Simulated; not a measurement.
```yaml
crystal:
  periodic: [false, false, false]
  atoms:
    - {symbol: N, position_ang: [-3.184311, 2.724731, 5.126265]}
    - {symbol: C, position_ang: [-2.625344, 2.144390, 4.275213]}
    - {symbol: B, position_ang: [-1.871100, 1.359883, 3.124292]}
    - {symbol: C, position_ang: [-1.095843, 2.332188, 2.111724]}
    - {symbol: N, position_ang: [-0.482937, 2.921737, 1.301567]}
    - {symbol: C, position_ang: [-2.865084, 0.485509, 2.219469]}
    - {symbol: N, position_ang: [-3.468758, -0.185389, 1.468453]}
    - {symbol: C, position_ang: [-0.766418, 0.343258, 3.679901]}
    - {symbol: N, position_ang: [0.092777, -0.407875, 3.953154]}
    - {symbol: C, position_ang: [-0.365816, -4.411882, -0.986115]}
    - {symbol: C, position_ang: [0.802890, -3.681911, -1.265565]}
    - {symbol: C, position_ang: [0.905484, -2.337844, -0.881022]}
    - {symbol: C, position_ang: [-0.181926, -1.753776, -0.215119]}
    - {symbol: S, position_ang: [-0.178123, -0.023345, 0.328253]}
    - {symbol: C, position_ang: [-0.693831, 0.852109, -1.139699]}
    - {symbol: C, position_ang: [-2.075245, 1.000318, -1.350747]}
    - {symbol: C, position_ang: [-2.523228, 1.625385, -2.518430]}
    - {symbol: C, position_ang: [-1.593346, 2.101496, -3.460149]}
    - {symbol: C, position_ang: [-0.220003, 1.967238, -3.237181]}
    - {symbol: C, position_ang: [0.243177, 1.343490, -2.066134]}
    - {symbol: O, position_ang: [1.600734, 1.275082, -1.917660]}
    - {symbol: C, position_ang: [2.197917, 0.969423, -0.728760]}
    - {symbol: C, position_ang: [3.574277, 1.243987, -0.640607]}
    - {symbol: C, position_ang: [4.266584, 0.972401, 0.542902]}
    - {symbol: C, position_ang: [3.600206, 0.431189, 1.657309]}
    - {symbol: C, position_ang: [2.232708, 0.150547, 1.584632]}
    - {symbol: C, position_ang: [1.543170, 0.409421, 0.385667]}
    - {symbol: C, position_ang: [-1.356300, -2.463584, 0.086738]}
    - {symbol: C, position_ang: [-1.439081, -3.805843, -0.314832]}
    - {symbol: H, position_ang: [-0.436117, -5.466897, -1.291138]}
    - {symbol: H, position_ang: [1.644610, -4.162514, -1.786446]}
    - {symbol: H, position_ang: [1.821493, -1.763051, -1.083273]}
    - {symbol: H, position_ang: [-2.785841, 0.620662, -0.598869]}
    - {symbol: H, position_ang: [-3.602507, 1.743020, -2.690035]}
    - {symbol: H, position_ang: [-1.942926, 2.595865, -4.378632]}
    - {symbol: H, position_ang: [0.525564, 2.350609, -3.948143]}
    - {symbol: H, position_ang: [4.069435, 1.685647, -1.516841]}
    - {symbol: H, position_ang: [5.341872, 1.197934, 0.599815]}
    - {symbol: H, position_ang: [4.143838, 0.231017, 2.591497]}
    - {symbol: H, position_ang: [1.689936, -0.260881, 2.453164]}
    - {symbol: H, position_ang: [-2.191658, -1.973941, 0.615599]}
    - {symbol: H, position_ang: [-2.350920, -4.379804, -0.090229]}
basis:
  gaussian: {orbitals: pcseg-2, fitting: {mean_field: def2-universal-jkfit}}
magnetization: {spin_polarized: true, initial_magnetization: 2}
hamiltonian: {xc: {name: HF}}
correlation: {method: mp2, frozen_orbitals: {N: 9}}
scf: {omitted_lower_state_checks: [starts]}
output: {forces: true}
```

```sh
$ dft run in.yaml --threads 2 --pin off --events-out ev --progress --plain --max-ram 32768MiB --backend cuda --devices 0, --max-vram 18GiB
```

(1) Predict how the program answers.

## Answers

(1) The program refused the input. Frozen orbitals are typed for one element alone, and the program wants a count for each (the count typed has to fit that element's core, too).
```
Functional definition: HF
Error: "frozen_orbitals" has no count for C
```

The run behind this (42 atoms in its input) lasted 19 s of wall time on one NVIDIA H100 GPU, with 2 threads of AMD EPYC 7R13. The host and GPU were shared with other jobs. The program was a development build.
